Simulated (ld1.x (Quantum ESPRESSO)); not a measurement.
# Ho (Z = 67): RRKJ pseudisation with BLYP, scalar-relativistic reference atom.

* Element: Ho
* Generator: ld1.x (Quantum ESPRESSO) 7.5
* Type: norm-conserving RRKJ (Kleinman–Bylander form)
* Functional: BLYP
* Relativity: scalar-relativistic
* Frozen core: [Kr] 4d10 5s2
* Valence charge: 19
* Reference configuration: 4f11 5p6 5d0 6s2 6p0
* Partial waves: 6s (bound): rc 3.55 bohr; 5p (bound): rc 1.75 bohr; 4f (bound): rc 0.85 bohr; 5d (bound, empty): rc 2.40 bohr
* Local potential: the d channel
* Core correction: a·sin(br)/r model core, default radius (core density twice the valence density)
* rho0: 0.005

Question: Does the generator finish with these settings?

Answer: No. ld1.x (Quantum ESPRESSO) 7.5 stopped with "compute_chi: n is too large": the Bessel-function wave could not be built (negative determinant in compute_phi), and the routine for χ then failed on it.

Cost: the run behind this lasted 0.18 s of wall time on one thread (processor not recorded).
